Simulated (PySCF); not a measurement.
## Deuteron quadrupole couplings in `OCC[SiH2]C[SiH3]`

C3H12OSi2.
Geometry (GFN2-xTB, Å), atoms numbered from 1 in this order:
```
atom  x, y, z in Å
O1    -2.530    0.537   -1.229
C2    -1.803    0.882   -0.076
C3    -1.369   -0.331    0.748
Si4   -0.033   -1.408   -0.083
C5     1.707   -0.766    0.327
Si6    2.105    1.040   -0.118
H7    -1.988   -0.044   -1.774
H8    -0.923    1.487   -0.345
H9    -2.484    1.511    0.506
H10   -1.005    0.028    1.711
H11   -2.258   -0.930    0.952
H12   -0.204   -1.419   -1.548
H13   -0.188   -2.791    0.392
H14    2.424   -1.412   -0.181
H15    1.889   -0.905    1.394
H16    3.543    1.271    0.044
H17    1.731    1.310   -1.508
H18    1.378    1.945    0.777
```

Level: PBE0/pcSseg-1 (PySCF, non-relativistic); Q(2H) = 0.00286 b; rigid geometry, the same for H and D, with no vibrational averaging.

Question: Rank these positions by the coupling χzz of a deuteron there, largest first.
A. H16 (Si–H hydrogen)
B. H7 (hydroxyl hydrogen)
C. H12 (Si–H hydrogen)
D. H14 (methylene hydrogen)
E. H8 (methylene hydrogen)
F. H10 (methylene hydrogen)

Answer: B (312 kHz), D (215 kHz), F (211 kHz), E (189 kHz), A (108 kHz), C (104 kHz).

Question: Give the electric field gradient Vzz (the principal value of largest size), its asymmetry and the 2H coupling at each hydrogen.

Answer: 
| atom | bonded to | bond length (Å) | Vzz (au) | η | χzz (kHz) |
| --- | --- | --- | --- | --- | --- |
| H7 | O1 | 0.963 | 0.4645 | 0.15 | 312 |
| H8 | C2 | 1.101 | 0.2818 | 0.04 | 189 |
| H9 | C2 | 1.094 | 0.2928 | 0.05 | 197 |
| H10 | C3 | 1.091 | 0.3136 | 0.03 | 211 |
| H11 | C3 | 1.091 | 0.3110 | 0.02 | 209 |
| H12 | Si4 | 1.475 | 0.1554 | 0.05 | 104 |
| H13 | Si4 | 1.470 | 0.1584 | 0.01 | 106 |
| H14 | C5 | 1.090 | 0.3202 | 0.00 | 215 |
| H15 | C5 | 1.091 | 0.3192 | 0.00 | 214 |
| H16 | Si6 | 1.466 | 0.1614 | 0.01 | 108 |
| H17 | Si6 | 1.465 | 0.1617 | 0.01 | 109 |
| H18 | Si6 | 1.466 | 0.1616 | 0.01 | 109 |

Question: Average by the element that carries the hydrogen.

Answer: on O: 312 kHz over 1 position, mean bond length 0.963 Å; on C: 206 kHz over 6 positions, mean bond length 1.093 Å; on Si: 107 kHz over 5 positions, mean bond length 1.468 Å.

Isolated species at its GFN2-xTB geometry (one conformer only). GFN2-xTB bond lengths can be off by several hundredths of an ångström, more for odd bonds, and the gradients follow them. These gradients aren't converged with respect to the basis.

These values come from a run that also computed NMR shieldings. Hardware: one thread of an Arm Neoverse N1, shared host with 64 logical CPUs at a one-minute load of 52. Cost: 43 s of wall time, 0.81 GiB resident at most.
